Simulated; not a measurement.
The numbers below are computed, except where a source is named.
Ionisation of neutral nobelium, [Rn] 5f14 7s2, to [Rn] 5f14 7s1 as the strength of local exchange is varied. Level of theory: Dirac Kohn-Sham, Slater X-alpha exchange (alpha = 2/3 is LDA exchange), no correlation, spin-unpolarised, spherical densities, point nucleus (a radial shooting solver on a logarithmic mesh with Libxc functionals).

alpha,E(No) (hartree),exchange (hartree),IE (eV),-e of the level emptied (eV),<r> of it (bohr)
0.615,-36740.0563,-511.2653,5.987,3.242 (7s1/2),3.865
0.667,-36783.3129,-555.2023,6.262,3.489 (7s1/2),3.808
0.752,-36854.1394,-627.2573,6.729,3.911 (7s1/2),3.718
0.92,-36994.5581,-770.5279,7.704,4.809 (7s1/2),3.552
0.948,-37018.0169,-794.5167,7.873,4.966 (7s1/2),3.526
1.007,-37067.4999,-845.1674,8.235,5.305 (7s1/2),3.473

NIST Atomic Spectra Database: 6.626 eV (measured). The Delta-SCF value meets it near alpha = 0.73. Spin polarisation and multiplet splitting are left out, so open shells lie too high by an amount that depends on their filling.

Beside tabulated values, note that spin-unpolarised runs miss the spin-polarisation part of the exchange energy of open shells.

Timing: 12 timed runs behind this took 0.17 to 0.25 s of wall time each (median 0.2 s), on one thread (processor not recorded).
